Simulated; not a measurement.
Cost and result up the ladder for cis-MnCl2(en)2 (C4H16Cl2MnN4) (27 atoms). The state is a sextet with charge 0. Geometry: PBE-D4/def2-SVP.

```xyz
27

C    -0.457   -0.177    2.827
C     0.882   -0.912    2.693
C    -0.791    1.280   -2.569
C     0.736    1.323   -2.436
Cl   -2.352   -1.721    0.387
Cl    1.456   -1.945   -1.636
Mn   -0.196   -0.791   -0.268
N    -0.758    0.601    1.614
N     0.828   -1.783    1.520
N    -1.267   -0.034   -2.142
N     1.154    1.040   -1.053
H    -0.521    1.594    1.718
H    -1.760    0.504    1.386
H    -0.459    0.440    3.754
H    -1.262   -0.935    2.928
H     1.701   -0.175    2.539
H     1.107   -1.447    3.646
H     0.198   -2.585    1.665
H     1.737   -2.139    1.200
H    -1.009   -0.774   -2.810
H    -2.278   -0.095   -1.966
H    -1.078    1.550   -3.613
H    -1.247    2.046   -1.904
H     1.164    0.517   -3.069
H     1.123    2.293   -2.820
H     1.362    1.896   -0.525
H     1.987    0.430   -1.066
```

The program on 2 threads of AMD EPYC 7R13 on a shared host and a share (18 GiB) of an NVIDIA H100 80GB HBM3. Times are rough, and most runs start from the orbitals of an earlier one. PBE0-D4/def2-TZVP serves as the yardstick here, not as an exact answer. Differences are given only for rows in sets of like size (and for xTB, whose basis is part of the method), since another set adds its own error. Binding counts from free atoms at the same level (C triplet, Cl doublet, Mn sextet, N quartet, H doublet; other spins of the atoms weren't run), without zero-point energy or a counterpoise term.

Correlated methods freeze 23 core orbitals; core or outer-core shells of Mn are correlated, in sets that lack core-valence functions. Single mean-field runs in def2-TZVP are fitted with def2-universal-jkfit. No other spin state of charge 0 was run. Another isomer (sextet) lies 0.32 eV lower at PBE0-D4/def2-TZVP; other spin states weren't run for this one.

Correlated methods converge slowly with the basis.

```csv
level,functions,wall time,binding energy per atom (eV),difference from PBE0-D4/def2-TZVP (eV)
BLYP-D4/def2-TZVP,463,4.6 s,3.77,-0.01
PBE0-D4/def2-TZVP,463,4.7 s,3.78,0.00
MP2/def2-TZVP,463,5 s,3.64,-0.13
r2SCAN-D4/def2-TZVP,463,5.5 s,3.76,-0.02
PBE0-D4/def2-SVP,259,5.5 s,3.83,–
PBE-D4/def2-TZVP (with forces),463,6 s,3.85,0.07
PBE-D4/def2-SVP,259,6 s,3.90,–
```
